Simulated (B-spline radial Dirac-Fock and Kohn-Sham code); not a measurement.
Auger decay of the L1 hole in Rn⁺

System: radon as Rn⁺ in the configuration [Xe] 4f14 5d10 6s1 6p6 (an excited configuration).

Level of theory: one-electron (LDA, Dirac) transition rates at Dirac-Fock energies; an atomic code on a B-spline grid. Kinetic energies are configuration averages from the vacuum level; the two-hole energies are estimated from single-hole states.

```csv
transition,kinetic energy (eV),width (meV),share (%)
L1-L2N4,96.63,76.8,0.6
L1-L2N5,126.3,94.5,0.7
L1-L3M4,286.8,3440,25.8
L1-L3M5,424.2,4340,32.5
L1-L2N6,438.8,203,1.5
L1-L2N7,446.2,270,2.0
L1-L2O1,–,69.6,0.5
L1-L3N1,2278.6,252,1.9
L1-L3N2,2420.4,102,0.8
L1-L3N3,2583.2,133,1.0
L1-L3N4,2814.5,466,3.5
L1-L3N5,2846.2,561,4.2
L1-L3N6,3157.2,349,2.6
L1-L3N7,3164.7,427,3.2
L1-L3O4,3357.3,71.9,0.5
L1-L3O5,3362.4,84.6,0.6
L1-M1M1,8988.5,72.2,0.5
L1-M1M2,9324.5,150,1.1
L1-M1M3,9950.4,232,1.7
L1-M1M4,10456.8,176,1.3
L1-M1M5,10586.3,219,1.6
L1-M2M5,10905.6,82.8,0.6
L1-M4M5,12044.1,306,2.3
L1-M5M5,12175.3,80.5,0.6
```

A dash stands for an energy that rests on an unreliable hole state.

Coster-Kronig rates are the weakest part of this model and often come out 1.5 to 2.5 times too large. The listed channels hold 92 % of the non-radiative rate. Summed by principal shells, of 13.3 eV in all: LLM 58.4 %, LLN 22.0 %, LMM 10.3 %, LMN 4.3 %, LLO 3.4 %, LMO 0.7 %.

Values without a named source are computed, but for edge energies of neutral atoms, which are taken from tables.
